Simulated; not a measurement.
Someone proposes this structure and relaxes it. CH6Cl2Si2 (intended: SMILES ClC[SiH2][SiH2]Cl), torsions set: Cl1-C2-Si3-Si4 = 120 deg, C2-Si3-Si4-Cl5 = -60 deg.

```xyz
11

Cl    -0.1029     1.6849     2.4112
C     -0.3056     1.4874     0.6554
Si     0.8507     0.1615     0.0266
Si    -0.3125    -1.4969    -0.9183
Cl    -1.6128    -2.3435     0.4875
H     -1.3527     1.1911     0.4402
H     -0.0818     2.4464     0.1446
H      1.6119    -0.3833     1.1602
H      1.7832     0.7374    -0.9535
H      0.6172    -2.5236    -1.4117
H     -1.0947    -0.9614    -2.0422
```
Charge 0, spin multiplicity 1.

The numbers are results of PBE0/def2-TZVP, restricted as run, not measurements.

After 21 energy evaluations the energy has fallen by 0.261 eV and the intended bonds are there. The end point (C1): minimum. The set torsions now read 179, -55°.

Final geometry:
```xyz
11

Cl     0.4824     2.6194     1.8110
C     -0.3628     1.4126     0.8022
Si     0.8565     0.1076     0.1919
Si    -0.2799    -1.4854    -1.1038
Cl    -1.8340    -2.2586     0.0210
H     -1.1504     0.9674     1.4106
H     -0.8298     1.9472    -0.0255
H      1.4859    -0.5643     1.3573
H      1.9070     0.7573    -0.6362
H      0.5997    -2.6139    -1.5007
H     -0.8747    -0.8893    -2.3278
```

Another start of this set ends 0.010 eV lower at this level (same bonds; that end against this one: another conformation, Cl–C–Si–Si torsions 61° against 179°; C1). Bonds are judged by distance (1.2 times the sum of covalent radii, 1.32 for bridging hydrogen, 1.5 where pieces are held stiffly; atoms across a flat four-ring of two O, N, S or halogen bridges, and doubly bridged s-block atoms, are not joined).

The first relaxation and Hessian took about 11 core-minutes (a rough figure).
